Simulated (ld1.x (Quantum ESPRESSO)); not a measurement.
## Rn, PAW: configuration errors across variants

Rn (Z = 86), PAW, made with ld1.x (Quantum ESPRESSO) 7.5 (PBE, scalar-relativistic). Core [Xe] 4f14, reference 5d10 6s2 6p6. Waves: 6s (bound): rcut 1.40, rcutus 1.95 bohr; 6s channel at -0.45 Ry: rcut 1.40, rcutus 1.95 bohr; 6p (bound): rcut 1.35, rcutus 1.80 bohr; 6p channel at 2.1 Ry: rcut 1.35, rcutus 1.80 bohr; 5d (bound): rcut 1.35, rcutus 1.55 bohr; 5d channel at -2.75 Ry: rcut 1.35, rcutus 1.55 bohr. Local part: all-electron potential smoothed inside 1.55 bohr (lloc = -1). Core correction: Bessel-smoothed model core inside 1.25 bohr. Augmentation charge: BG, radius 1.50 bohr.

All-electron excitation energies from the reference (eV): (1) 5d10 6s2 6p5 11.750; (2) 5d10 6s2 6p4 32.132; (3) 5d10 6s2 6p3 61.837; (4) 5d10 6s2 6p2 101.425; (5) 5d10 6s2 6p5.5 4.846; (6) 5d9 6s2 6p6 53.256; (7) 5d10 6s1 6p6 26.724.

The overlap operator is not positive definite (basis up to 400 Ry) in “waves 5d (bound): rcut 1.35, rcutus 2.20 bohr; 5d channel at -2.75 Ry: rcut 1.35, rcutus 2.20 bohr”. Such files are unfit for use, however small their errors in these radial tests.

3 further variants failed, have other tests or too few solved ones, and are left out.

A true bound ghost makes a file unfit for plane-wave use even where its test errors are small: the radial tests pick states by their node count and pass the ghost by.

Errors AE − PS in meV (a dash: test not solved or not reliable):

| change | (1) | (2) | (3) | (4) | (5) | (6) | (7) | bound ghosts |
| --- | --- | --- | --- | --- | --- | --- | --- | --- |
| base | -6.7 | -20 | -42 | -75 | -2.5 | -206 | -51 | s, p |
| local potential all-electron potential smoothed inside 2.30 bohr (lloc = -1) | -5.4 | -14 | -25 | -43 | -2.3 | +75 | +43 | none |
| all radii but the core radius scaled by about 1.22 (s 2.38, p 2.20, d 1.90 bohr, rcut 1.72/1.66/1.66); local potential all-electron potential smoothed inside 1.90 bohr (lloc = -1); augmentation BG, radius 1.84 bohr | -6.0 | -17 | -35 | -67 | -2.5 | – | – | none |
| local potential all-electron potential smoothed inside 1.20 bohr (lloc = -2) | -6.8 | -20 | -42 | -75 | -2.6 | -219 | -61 | s, p |
| core correction Bessel-smoothed model core inside 1.02 bohr | -6.8 | -20 | -43 | -75 | -2.6 | -209 | -52 | s, p |
| waves 5d (bound): rcut 1.35, rcutus 2.20 bohr; 5d channel at -2.75 Ry: rcut 1.35, rcutus 2.20 bohr | -8.0 | -30 | -76 | -165 | -2.8 | – | – | s, p (d not tested, overlap not positive) |

(1) Give the same row for: wave 6p channel at 2.1 Ry: rcut 1.35, rcutus 1.80 bohr becomes 6p channel at -0.1 Ry: rcut 1.35, rcutus 1.80 bohr.

## Answers

(1) -6.3, -19, -39, -71, -2.4, -193, -47; bound ghosts: s, p.

Run times: 7 timed runs behind this took 2 to 2.3 s of wall time each (median 2.2 s), on one thread (processor not recorded).
